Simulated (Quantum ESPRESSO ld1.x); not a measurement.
Initial-state core-level shifts of the neptunium ion Np+ when its valence configuration changes from [Rn] 5f4 6d1 7s1. Method: Dirac Kohn-Sham, PW91, spin-unpolarised, spherical densities, point nucleus; open shells are shared between the two j in proportion to 2j + 1; computed with ld1.x of Quantum ESPRESSO 7.5. Shifts are changes of the shell-averaged eigenvalues in eV (positive: less bound).

| valence | 1s | 2p | 4p | 5d |
|---|---|---|---|---|
| 5f4 7s2 | -1.277 | -1.345 | -1.317 | -1.342 |
| 5f3 7s2 7p1 | -8.839 | -9.227 | -9.478 | -8.989 |
| 5f2 6d1 7s1 7p2 | -15.283 | -15.947 | -16.552 | -15.354 |
| 5f4 7s1 7p1 | -2.644 | -2.695 | -2.662 | -2.686 |
| 5f2 6d1.5 7s0.5 7p2 | -14.429 | -15.041 | -15.668 | -14.484 |
| 5f3 6d1 7s2 | -5.925 | -6.240 | -6.528 | -6.050 |
| 5f2 6d0.5 7s1.5 7p2 | -16.158 | -16.876 | -17.456 | -16.242 |
| 5f5 7s1 | +3.950 | +4.144 | +4.414 | +4.087 |
| 6d3.5 7s0.5 7p2 | -25.395 | -26.671 | -28.084 | -25.029 |

Cost: 10 timed runs behind this needed 0.77 to 1 s of wall time each (median 0.92 s), on one thread (processor not recorded).
